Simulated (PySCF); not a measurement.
## Computed structure and properties of AcOCl

System: AcOCl (singlet); start: template (Cs). Method: PySCF 2.14.0, RKS PBE0, Ac Stuttgart RSC 1997 with ECP60, O def2-SVP, Cl def2-SVP; non-relativistic Hamiltonian with scalar-relativistic core potentials where named; density fitting; no spin-orbit coupling.

Input of the relaxation:

```python
mol = gto.M(atom='''
Ac     0.21570     0.00000    -0.18733
O      1.97860     0.00000     0.60167
Cl    -2.30540     0.00000     0.94097''',
    basis={'Ac': 'Stuttgart RSC 1997', 'O': 'def2-SVP', 'Cl': 'def2-SVP'},
    ecp={'Ac': 'Stuttgart RSC 1997'},
    charge=0, spin=0)
mf = dft.RKS(mol, xc='PBE0')
mf.grids.atom_grid = (50, 194)  # f atoms: unpruned, at least (60, 302)
mf = mf.density_fit()  # fitting sets: Ac AutoAux, O def2-universal-JKFIT, Cl def2-universal-JKFIT
mf.conv_tol = 1e-08; mf.max_cycle = 55
mf.kernel(dm0)  # dm0: converged density of the start geometry
# quasi-Newton relaxation in Cartesian coordinates to a largest gradient under 0.00045 Eh/bohr, steps kept in the point group
```

Run from Python with OMP_NUM_THREADS=2; the lines above give its settings. Where DIIS fails, smearing, a level shift and second-order steps follow.
It took 24 s on 2 threads of AMD EPYC 9R45 96-Core Processor (Zen 5) (shared host), from the converged density of the start.

Course of the relaxation:

```csv
step,energy above end (eV),largest force component within the symmetry (eV/Å)
0,0.0846,0.672
1,0.0507,0.247
2,0.0243,0.785
3,0.0129,0.494
4,0.0003,0.070
5,0.0000,0.019
6,0.0000,0.008
```

Relaxed geometry (Cs):

```xyz
3

Ac    0.2100    0.0000   -0.3776
O     1.8184    0.0000    0.7269
Cl   -2.1395    0.0000    1.0060
```

```json
{"contact": "Ac1–O2 (O)", "Å": "1.951"}
{"contact": "Ac1–Cl3 (Cl)", "Å": "2.727"}
```

On the finer grid (75, 302):

| Quantity | Value |
| --- | --- |
| HOMO | -6.60 eV |
| LUMO | -2.32 eV |
| Dipole about the centre of mass | 8.03 D |
| Set of Mulliken populations of Ac1 outside the core potential | s 4.14, p 12.10, d 11.48, f 0.49 |
| D3(BJ) dispersion energy (not in the energies) | -0.070 eV |

| atom | Mulliken (e) | Löwdin (e) | spin (e) |
| --- | --- | --- | --- |
| Ac1 | 0.78 | 0.26 | 0.00 |
| O2 | -0.44 | -0.29 | 0.00 |
| Cl3 | -0.35 | 0.02 | 0.00 |

On the grid (50, 194), as all that follows. Harmonic modes: a minimum; lowest 115 cm⁻¹ (negative: unstable), highest 777 cm⁻¹, zero-point energy 0.073 eV.

Rigid scan of O along the line from its metal:

```
distance to O2 (Å)  energy (eV)
              1.65        2.326
              1.75        0.885
              1.85        0.189
              1.95        0.000
              2.05        0.146
              2.15        0.516
              2.25        1.022
              2.40        1.918
```

Taking off one Cl (charge -1, singlet; the rest: singlet) in vacuum, both parts rigid, costs 8.08 eV; the small basis without counterpoise inflates it. Most of it is the attraction of opposite charges; other ways to part are cheaper, and one spin state was tried for the rest.

Rigid scan of Cl along the line from its metal:

```
distance to Cl3 (Å)  energy (eV)
               2.43        0.602
               2.53        0.236
               2.63        0.053
               2.73        0.000
               2.83        0.040
               2.93        0.144
               3.13        0.464
               3.43        1.057
               3.83        1.839
               4.33        2.672
```

One start shape was tried, so this needn't be the lowest isomer.
